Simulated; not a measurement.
Start from `CBCF` and change one atom or group to get `CB(Cl)CF`.

PBE0-D4/def2-TZVP geometries, multiplicity 1. Each molecule was computed in one conformer, which needn't be the lowest.

| property | `CBCF` |
| --- | --- |
| HOMO energy (ωB97M-V/def2-TZVPP) / eV | -11.02 |
| HOMO–LUMO gap (B3LYP/def2-TZVPP) / eV | 7.14 |
| LUMO energy (ωB97M-V/def2-TZVPP) / eV | 0.90 |
| LUMO energy (PBE/def2-TZVPP) / eV | -2.08 |
| zero-point energy (PBE0-D4/def2-TZVP) / kJ/mol | 204.4 |
| HOMO energy (PBE/def2-TZVPP) / eV | -7.04 |

Problem. Give the same properties after the change, and the shifts. (An estimate is asked.)

Solution. The calculation gave: 
```csv
property,`CB(Cl)CF`,shift
HOMO energy (ωB97M-V/def2-TZVPP) / eV,-10.81,0.21
HOMO–LUMO gap (B3LYP/def2-TZVPP) / eV,7.02,-0.12
LUMO energy (ωB97M-V/def2-TZVPP) / eV,1.02,0.12
LUMO energy (PBE/def2-TZVPP) / eV,-2.03,0.05
zero-point energy (PBE0-D4/def2-TZVP) / kJ/mol,187.4,-17.0
HOMO energy (PBE/def2-TZVPP) / eV,-7.02,0.02
```

B3LYP here is the variant with VWN-RPA as its local correlation; programs differ in this.

Positive LUMOs are unbound, so they and the gaps depend on the basis.

Wall-clock times of runs on species here (10 atoms): PBE0-D4/def2-TZVPP single point (2 runs), 2.1 to 2.3 s each; PBE0-D4/def2-TZVP vibrational analysis (2 runs), 92 s to 1.8 min each. They ran on 2 to 4 threads of Intel Xeon Platinum 8488C or Intel Xeon Platinum 8559C. The hosts were shared, so the times are rough. The program was a development build.
